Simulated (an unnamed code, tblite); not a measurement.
Adding an electron: the cluster Ge2C2⁺. Total charge 1; doublet. Geometry: r2SCAN-D4/def2-SVP. The unnamed code, gas phase; energy differences of separate SCF runs; the reduced species is a triplet (the singlet lies 0.62 eV higher at PBE0-D4/def2-TZVP).

```tsv
atom	x (Å)	y (Å)	z (Å)
Ge1	-0.195	-1.797	-1.751
Ge2	0.197	1.803	1.744
C3	0.047	0.448	0.441
C4	-0.049	-0.455	-0.433
```

The xTB rows come from tblite. HOMO above LUMO, or a gap near zero within one spin, warns that the state may not be the lowest or that an electron is smeared out. The structure comes from a short search, and lower isomers may exist.

```csv
level,−HOMO (eV),−LUMO (eV),vertical EA (eV),HOMO–LUMO gap (eV)
GFN1-xTB,–,–,10.99,–
GFN2-xTB,–,–,10.80,–
r2SCAN-D4/def2-TZVP,10.12,9.61,7.36,0.50
```

Estimate the rows for PBE-D4/def2-TZVP, PBE0-D4/def2-TZVP.


| level | −HOMO (eV) | −LUMO (eV) | vertical EA (eV) | HOMO–LUMO gap (eV) | remarks |
| --- | --- | --- | --- | --- | --- |
| PBE-D4/def2-TZVP | 9.80 | 9.66 | 7.20 | 0.14 | gap within one spin near zero (+1 doublet) |
| PBE0-D4/def2-TZVP | 10.48 | 8.86 | 7.15 | 1.62 | – |

  HOMO and LUMO are the levels of the spin that leaves or enters (xTB has no such levels and no spin-polarisation term). Other spin states of the ions may lie lower, which would lower the ionisation energy or raise the affinity. Raw xTB energy differences between charge states are shifted by several eV; the methods need an empirical correction for them.

Wall times with 4 atoms in the input: PBE-D4/def2-TZVP single point in the unnamed code (2 runs), 2.4 to 11 s each on 4 threads; r2SCAN-D4/def2-TZVP single point in the unnamed code (2 runs), 6.5 to 23 s each on 4 threads; PBE0-D4/def2-TZVP single point in the unnamed code (2 runs), 3.9 to 59 s each on 4 threads. They ran on Arm Neoverse V1. Each time covers all that its run computed. The hosts were shared, and the unnamed code was a development build.
